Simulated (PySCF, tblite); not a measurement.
Isomers of C5H7N3. All values are computed: GFN2-xTB (tblite) harmonic vibrations without scaling, gas phase. The method is semi-empirical: single wavenumbers can be off by several per cent or more. One conformer each.

Electronic energies: PBE0/pcSseg-1 single points on the GFN2-xTB geometries (PySCF, gas phase).

| SMILES | electronic energy, lowest = 0 (kcal/mol) |
| --- | --- |
| C=Cn1ncc(C)n1 | 13.1 |
| C=Cn1cnnc1C | 9.7 |
| CCc1ccnnn1 | 28.6 |
| C=Cc1cnnn1C | 20.6 |
| Cc1cnnc(C)n1 | 4.8 |
| C=Cn1ncnc1C | 0.0 |
| Cc1ncnnc1C | 5.6 |

**Question.** How do GFN2-xTB zero-point energies change the relative energies?

**Answer.** 
| SMILES | ZPE (kcal/mol) | of it from modes above 1550 cm⁻¹ | electronic (kcal/mol) | with ZPE, lowest = 0 (kcal/mol) | lowest mode (cm⁻¹) | rings |
| --- | --- | --- | --- | --- | --- | --- |
| C=Cn1ncnc1C | 73.5 | 35.6 | 0.0 | 0.0 | 92 | 1 |
| Cc1cnnc(C)n1 | 72.5 | 30.5 | 4.8 | 3.8 | 35 | 1 |
| Cc1ncnnc1C | 73.0 | 30.4 | 5.6 | 5.1 | 83 | 1 |
| C=Cn1cnnc1C | 73.3 | 35.6 | 9.7 | 9.5 | 52 | 1 |
| C=Cn1ncc(C)n1 | 73.2 | 33.4 | 13.1 | 12.9 | 42 | 1 |
| C=Cc1cnnn1C | 73.3 | 33.2 | 20.6 | 20.4 | 70 | 1 |
| CCc1ccnnn1 | 73.2 | 30.4 | 28.6 | 28.4 | 31 | 1 |

The zero-point energies span 1.0 kcal/mol, from `Cc1cnnc(C)n1` to `C=Cn1ncnc1C`. The order is unchanged.

**Question.** And how do the electronic energies of GFN2-xTB itself compare?

**Answer.** `C=Cn1ncnc1C` 0.0; `Cc1cnnc(C)n1` 7.9; `Cc1ncnnc1C` 8.3; `C=Cn1cnnc1C` 5.4; `C=Cn1ncc(C)n1` 12.8; `C=Cc1cnnn1C` 19.8; `CCc1ccnnn1` 29.1 kcal/mol, lowest = 0. Against the energies above, taken from the same isomer `C=Cn1ncnc1C`, the largest difference is 4.3 kcal/mol.

**Question.** What do entropy and thermal enthalpy add at 298.15 K and 1 bar (rigid rotor, harmonic oscillator, one conformer each)?

**Answer.** 
```json
{"SMILES": "C=Cn1ncnc1C", "point group": "Cs", "symmetry number": "1", "S (cal/(mol K))": "85.1", "H − H(0) (kcal/mol)": "5.32", "ZPE + H − H(0) − TS (kcal/mol)": "53.4"}
{"SMILES": "Cc1ncnnc1C", "point group": "Cs", "symmetry number": "1", "S (cal/(mol K))": "85.9", "H − H(0) (kcal/mol)": "5.43", "ZPE + H − H(0) − TS (kcal/mol)": "52.8"}
{"SMILES": "C=Cn1cnnc1C", "point group": "Cs", "symmetry number": "1", "S (cal/(mol K))": "86.2", "H − H(0) (kcal/mol)": "5.37", "ZPE + H − H(0) − TS (kcal/mol)": "52.9"}
{"SMILES": "C=Cc1cnnn1C", "point group": "Cs", "symmetry number": "1", "S (cal/(mol K))": "85.8", "H − H(0) (kcal/mol)": "5.37", "ZPE + H − H(0) − TS (kcal/mol)": "53.0"}
{"SMILES": "CCc1ccnnn1", "point group": "C1", "symmetry number": "1", "S (cal/(mol K))": "87.0", "H − H(0) (kcal/mol)": "5.32", "ZPE + H − H(0) − TS (kcal/mol)": "52.6"}
```

Not tabulated: `Cc1cnnc(C)n1` (point group not settled); `C=Cn1ncc(C)n1` (point group not settled).

Wall time of the runs with 15 atoms in the input, where recorded: PBE0/pcSseg-1 NMR shielding in PySCF (7 runs), 21 to 60 s each. They ran on one thread of various AMD EPYC and Arm Neoverse processors (where recorded). The times give a sense of scale. Some hosts were shared with other jobs, which can slow a run.
